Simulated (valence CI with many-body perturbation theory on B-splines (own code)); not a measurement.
The numbers below are computed, except where a source is named.
# Energy levels of Sg XLII

Method: valence CI with perturbative core correlation (CI+MBPT): five valence electrons over a frozen Dirac-Fock core [Kr] 4d10 4f14, a basis of 9 s, 9 p, 8 d, 6 f, 3 g, 1 h functions for each j, with the one-electron correlation potential Σ1 (screened to all orders), the two-electron term Σ2, the three-electron term Σ3, Breit, model QED; selected single and double excitations, second order for the rest, scaled by the run's own slope (own B-spline code, finite nucleus).

The last digits are not significant, and no measured levels were compared; by estimate large intervals hold to a few tenths of a per cent, small ones and those within an open d or f shell to about a per cent. The list stops below the first excitations out of the core. The start configuration was taken from a lighter ion of the sequence.

Levels 1 to 9 of 9, with energies above the lowest level, (5s^2 5p1/2^2 5p3/2) J=3/2. "Leading %" is the weight of the configuration and term that name the level; weights of strongly mixed levels are sums over their largest components and can fall short, so below about 35 % the name and the second component can differ from the true leading terms, or belong to a minority configuration. In the jj column 3d3/2^4 stands for four electrons in 3d with j = 3/2.

```
No.  Configuration  Term    J  E (cm⁻¹)  Leading %      g    Second component                  Leading jj
  1        5s2 5p3   2P°  3/2         0         49  1.342    27 % 5s2 5p3 2D°  5s^2 5p1/2^2 5p3/2 (100 %)
  2     5s2 5p2 5d    2D  3/2   1207300         42  0.789  33 % 5s2 5p2 5d 4F  5s^2 5p1/2^2 5d3/2 (100 %)
  3        5s2 5p3   4S°  3/2   1437300         55  1.463    44 % 5s2 5p3 2D°  5s^2 5p1/2 5p3/2^2 (100 %)
  4        5s2 5p3   2D°  5/2   1470300         99  1.196                       5s^2 5p1/2 5p3/2^2 (99 %)
  5     5s2 5p2 5d    2D  5/2   1508300         35  1.201  19 % 5s2 5p2 5d 4D   5s^2 5p1/2^2 5d5/2 (99 %)
  6        5s2 5p3   2P°  1/2   1515100         99  0.659                       5s^2 5p1/2 5p3/2^2 (99 %)
  7         5s 5p4    4P  5/2   2233400         68  1.470      29 % 5s 5p4 2D   5s 5p1/2^2 5p3/2^2 (97 %)
  8         5s 5p4    2S  1/2   2329900         62  2.041      25 % 5s 5p4 4P   5s 5p1/2^2 5p3/2^2 (96 %)
  9         5s 5p4    2P  3/2   2337300         48  1.186      33 % 5s 5p4 2D   5s 5p1/2^2 5p3/2^2 (94 %)
```

The ionisation energy to 5s2 5p2 3P_0 of the next ion comes out as 1581.8 eV. All 9 levels together are meant to be complete up to 2524100 cm⁻¹.

The calculation behind this took 87 s of wall time on one thread of Arm Neoverse V2. The host was shared with other jobs.
